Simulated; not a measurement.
C10H20CrN2O4, that is trans-[Cr(NH3)2(acac)2]+ with one electron more. The state is a quintet with charge 0. Geometry PBE-D4/def2-SVP, that of the charge +1 quartet; atoms count from 1.

```xyz
37

Cr    0.000    0.001    0.000
N     1.041   -1.789   -0.316
H     2.006   -1.637   -0.646
H     0.559   -2.366   -1.021
H     1.093   -2.333    0.557
N    -1.041    1.791    0.317
H    -2.008    1.640    0.643
H    -1.090    2.339   -0.554
H    -0.561    2.365    1.025
O    -0.674   -0.678    1.697
C    -1.856   -1.130    1.955
C    -2.121   -1.451    3.400
C    -2.855   -1.335    0.977
C    -2.647   -1.169   -0.411
C    -3.724   -1.532   -1.396
O    -1.552   -0.721   -0.928
H    -3.137   -1.849    3.570
H    -1.372   -2.189    3.758
H    -1.974   -0.539    4.016
H    -3.827   -1.722    1.309
H    -4.636   -1.919   -0.908
H    -3.334   -2.293   -2.103
H    -3.981   -0.644   -2.009
O     0.673    0.679   -1.696
C     1.855    1.129   -1.955
C     2.119    1.452   -3.400
C     2.856    1.331   -0.978
C     2.648    1.168    0.410
C     3.725    1.530    1.394
O     1.551    0.723    0.929
H     3.144    1.826   -3.574
H     1.944    0.548   -4.021
H     1.388    2.211   -3.747
H     3.829    1.715   -1.310
H     4.641    1.909    0.906
H     3.976    0.644    2.013
H     3.340    2.298    2.097
```

Single mean-field runs in def2-TZVP are fitted with def2-universal-jkfit. At PBE0-D4/def2-TZVP a triplet of charge 0 lies 0.63 eV below the quintet at the same geometry.

(1) Estimate the Mulliken populations of the heavy atoms from the PBE0/def2-TZVP orbitals of the program.

(2) Where does the spin sit?

(3) And the Mayer bond orders between heavy atoms (over 0.3)?

Answers

(1) 
| atom | charge (e) | spin (α − β) | d electrons |
| --- | --- | --- | --- |
| Cr1 | 0.55 | 3.17 | 4.38 |
| N2 | -0.57 | -0.06 | – |
| N6 | -0.57 | -0.06 | – |
| O10 | -0.43 | 0.01 | – |
| C11 | 0.34 | 0.27 | – |
| C12 | -0.37 | -0.03 | – |
| C13 | -0.45 | -0.12 | – |
| C14 | 0.34 | 0.27 | – |
| C15 | -0.37 | -0.03 | – |
| O16 | -0.43 | 0.01 | – |
| O24 | -0.43 | 0.01 | – |
| C25 | 0.34 | 0.27 | – |
| C26 | -0.37 | -0.03 | – |
| C27 | -0.45 | -0.12 | – |
| C28 | 0.34 | 0.27 | – |
| C29 | -0.37 | -0.03 | – |
| O30 | -0.43 | 0.01 | – |
Mulliken values depend strongly on the basis.

(2) Summed by element: Cr 3.17, N -0.12, H 0.17, O 0.05, C 0.73, of 4 unpaired in all. Largest on single atoms: Cr1 3.17, C28 0.27, C25 0.27.

(3) Cr1–N2 0.47 (2.09 Å); Cr1–N6 0.47 (2.09 Å); Cr1–O10 0.66 (1.95 Å); Cr1–O16 0.66 (1.95 Å); Cr1–O24 0.66 (1.95 Å); Cr1–O30 0.66 (1.95 Å); O10–C11 1.22 (1.29 Å); C11–C12 1.01 (1.50 Å); C11–C13 1.37 (1.41 Å); C13–C14 1.37 (1.41 Å); C14–C15 1.01 (1.50 Å); C14–O16 1.22 (1.29 Å); O24–C25 1.22 (1.29 Å); C25–C26 1.01 (1.50 Å); C25–C27 1.37 (1.41 Å); C27–C28 1.37 (1.41 Å); C28–C29 1.01 (1.50 Å); C28–O30 1.22 (1.29 Å).
